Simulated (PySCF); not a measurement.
Al(Cl)2(Me)(OH2) (CH₅AlCl₂O), SMILES O.[Cl][Al]([CH3])[Cl] (of its parts, which are bonded in the computed structure), neutral, multiplicity 1. Coordinates come from a PBE-D3(BJ)/def2-SVP optimisation. The structure was generated by enumeration; whether it is a known compound was not checked.

Calculation: PBE-D3(BJ)/def2-SVP (PySCF 2.14.0).

Harmonic wavenumbers (cm⁻¹): 82, 117, 118, 146, 165, 189, 301, 397, 409, 487, 577, 636, 654, 697, 727, 1172, 1375, 1379, 1556, 2972, 3069, 3074, 3552, 3635. Rotational constants (GHz): 2.390, 1.599, 1.382; symmetry number 1.

Q: Work out the zero-point energy and the ideal-gas rigid-rotor harmonic-oscillator thermochemistry at 298.15 K and 1 atm.

A: ZPE = ½ Σ hcν = ½ × 27486 cm⁻¹ = 39.29 kcal/mol. H − E(el) = 45.42 kcal/mol. Entropy in cal/(mol K): translation 40.52, rotation 28.50, vibration 23.51, total 92.53. G − E(el) = 17.83 kcal/mol. Cp = 30.39 cal/(mol K). Modes under 150 cm⁻¹ make the vibrational entropy uncertain.
